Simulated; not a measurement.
Program: an electronic-structure code. Geometries: PBE0-D4/def2-TZVP. ΔE: electronic, gas phase. CCSD(T)/CBS is the MP2 limit (def2-TZVPP, def2-QZVPP) plus CCSD(T) − MP2 in def2-TZVPP, frozen cores. Functionals use def2-TZVPP. For Ge outer-core shells are correlated without core-valence functions, which leaves a few kJ/mol of doubt a bond. Scalar relativity is left out up to krypton. Each species was taken in one conformer, which may not be the lowest.

Consider the substitution at a C–C bond: `CC(C)CC(C)(C)C` + `[SH][GeH]` → `C[S][GeH]` + `CCCC(C)(C)C`.

CCSD(T)/CBS gives -1.5 kcal/mol.

Another level gave -2.3 kcal/mol. Which?
A. revPBE/def2-TZVPP
B. HF/def2-TZVPP
C. B97M-V/def2-TZVPP
D. CCSD/def2-TZVPP

B. HF/def2-TZVPP -2.3, B97M-V -1.3, revPBE -5.1, CCSD/def2-TZVPP -0.3 kcal/mol.

Largest T1 diagnostic among the species: 0.015.

In def2-TZVPP, CCSD(T) changes the Hartree–Fock value by +1.9 kcal/mol (the triples alone add −0.1 kcal/mol) and MP2 changes it by +1.4 kcal/mol. From BLYP to BHLYP (50 % exact exchange), in def2-TZVPP and without D4, ΔE moves by +2.0 kcal/mol.

CCSD(T)/CBS has its own doubt, a few kJ/mol and more with outer-core shells, so smaller differences from it don't rank the levels.

Wall times of runs on species here (4 to 26 atoms): PBE0-D4/def2-TZVPP single point (4 runs), 1.2 to 3.6 s each on 2 to 6 threads, plus one NVIDIA H100 GPU for 2 of the runs; CCSD(T)/def2-QZVPP single point, 65 s on 2 threads. The processor was Arm Neoverse V2 (where recorded). Some hosts and some GPUs were shared, and the program was a development build.
